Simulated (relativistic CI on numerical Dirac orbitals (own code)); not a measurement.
## Electric-dipole transitions in Cm91+

Calculated at this level of theory: Dirac-Coulomb-Breit CI, separate exchange-only KLI orbitals for each configuration, model QED, unscaled Slater integrals (own radial code, finite nucleus).

Configuration list (outside the closed core 1s2): 2s2.2p, 2s.2p2, 2p3, 2s2.3s, 2s2.3p, 2p2.3s, 2s2.3d, 2p2.3p, 2p2.3d, 2s.2p.3s, 2s.2p.3p, 2s.2p.3d, 2s2.4s, 2s2.4p, 2s2.4d, 2s2.4f. Levels of other configurations are missing.

```tsv
λ vac (Å)	Lower	Upper	A (s⁻¹)	E lower (Ry)	E upper (Ry)
0.5676	2s2.2p 2P°_1/2 [1]	2s2.3d 2D_3/2 [27]	4.95e+15	0.00	1605.34
0.5680	2s.2p2 2D_3/2 [6]	2s.2p.3d 2F°_5/2 [74]	4.83e+15	405.95	2010.27
0.5683	2s.2p2 2D_5/2 [5]	2s.2p.3d 2F°_7/2 [68]	4.97e+15	397.56	2000.96
0.5688	2p3 2D°_5/2 [13]	2p2.3d 2F_7/2 [121]	4.87e+15	806.23	2408.24
0.5704	2s.2p2 4P_1/2 [2]	2s.2p.3d 2P°_3/2 [34]	5.83e+15	32.59	1630.32
0.5714	2p3 2P°_3/2 [8]	2p2.3d 2D_5/2 [92]	6.30e+15	439.06	2033.98
0.7229	2s.2p2 4P_5/2 [9]	2s.2p.3d 4D°_7/2 [82]	5.28e+15	767.25	2027.79
0.7230	2s2.2p 2P°_3/2 [3]	2s2.3d 2D_5/2 [36]	4.65e+15	371.35	1631.67
0.7234	2s.2p2 4P_5/2 [9]	2s.2p.3d 2D°_5/2 [81]	3.08e+15	767.25	2026.91
0.7241	2s.2p2 4P_3/2 [4]	2s.2p.3d 4P°_5/2 [37]	4.17e+15	394.43	1652.86
0.7244	2s.2p2 2P_3/2 [11]	2s.2p.3d 2D°_5/2 [97]	6.66e+15	779.13	2037.11
0.7244	2s.2p2 2D_5/2 [5]	2s.2p.3d 2F°_7/2 [38]	4.67e+15	397.56	1655.48
0.7258	2p3 2P°_3/2 [15]	2p2.3d 2P_3/2 [131]	6.74e+15	1181.20	2436.73
0.7259	2p3 2P°_3/2 [15]	2p2.3d 2D_5/2 [130]	5.92e+15	1181.20	2436.62
0.7260	2p3 4S°_3/2 [12]	2p2.3d 2D_5/2 [107]	5.29e+15	804.80	2060.05
0.7265	2p3 2D°_5/2 [13]	2p2.3d 2F_7/2 [108]	7.44e+15	806.23	2060.58
0.7286	2p3 2P°_3/2 [8]	2p2.3d 2D_5/2 [43]	4.62e+15	439.06	1689.72
0.7286	2s.2p2 2D_3/2 [6]	2s.2p.3d 2F°_5/2 [40]	3.65e+15	405.95	1656.57
2.0508	2s2.3d 2D_3/2 [27]	2s2.4f 2F°_5/2 [101]	1.02e+15	1605.34	2049.70
2.1531	2s2.3d 2D_5/2 [36]	2s2.4f 2F°_7/2 [102]	1.05e+15	1631.67	2054.91
```

Terms are leading LS components. Brackets give the number of a level in order of energy, since labels repeat. The list gives strong lines, with weight on those to low levels, without lines whose two gauges differ by over a factor of 2.5. Levels whose partners in the same complex of configurations lie outside the list can be far off, and so can their lines. Rates are taken at the computed energies, electric ones in the length gauge.

At this charge energies of transitions that change n are usually good to better than 1 %, and those within a shell (Δn = 0) to a few per cent.

LS names give the leading component of a level, which can be under half, so a name can repeat, a term be missing and a line seem to break the LS rules.

Timing: the calculation behind this took 0.95 s (wall time) on one thread (processor not recorded).
